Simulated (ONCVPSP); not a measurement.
Po: ONCV pseudisation with PBE, scalar-relativistic reference atom.

polonium (Po), optimised norm-conserving Vanderbilt (ONCV), made with ONCVPSP 4.0.1 (PBE, scalar-relativistic). Core [Xe], reference 4f14 5d10 6s2 6p4. Waves: 6s: rc 1.60 bohr, ncon 5, nbas 9, qcut 4.2 1/bohr, 2 projectors, debl 1.8 Ha; 6p: rc 2.20 bohr, ncon 4, nbas 9, qcut 3.9 1/bohr, 3 projectors, debl 2.1 Ha; 5d: rc 1.55 bohr, ncon 3, nbas 7, qcut 11.2 1/bohr, 2 projectors, debl 1.9 Ha; 4f: rc 0.65 bohr, ncon 3, nbas 7, qcut 32 1/bohr, local. Local part: the f channel. Core correction: polynomial model core, fcfact 0.45.

All-electron outer shells of the reference configuration (PBE, scalar-relativistic, ld1.x):

```json
{"shell": "4f", "level (eV)": "-173.13", "outermost node (bohr)": "–", "outermost maximum (bohr)": "0.34"}
{"shell": "5s", "level (eV)": "-171.91", "outermost node (bohr)": "0.43", "outermost maximum (bohr)": "0.76"}
{"shell": "5p", "level (eV)": "-106.19", "outermost node (bohr)": "0.47", "outermost maximum (bohr)": "0.83"}
{"shell": "5d", "level (eV)": "-33.23", "outermost node (bohr)": "0.50", "outermost maximum (bohr)": "0.99"}
{"shell": "6s", "level (eV)": "-16.91", "outermost node (bohr)": "0.96", "outermost maximum (bohr)": "1.79"}
{"shell": "6p", "level (eV)": "-5.62", "outermost node (bohr)": "1.11", "outermost maximum (bohr)": "2.30"}
```

Task: Does the generator finish with these settings?

Result: No. ONCVPSP 4.0.1 stopped with "ERROR pspot: first pseudo wave function has node, program will stop": the optimised pseudo-wave of the first projector has a node, so the radial equation cannot be inverted for a potential. It happened in the s channel.

Timing: the ONCVPSP run behind this lasted 0.44 s of wall time on one thread (processor not recorded).
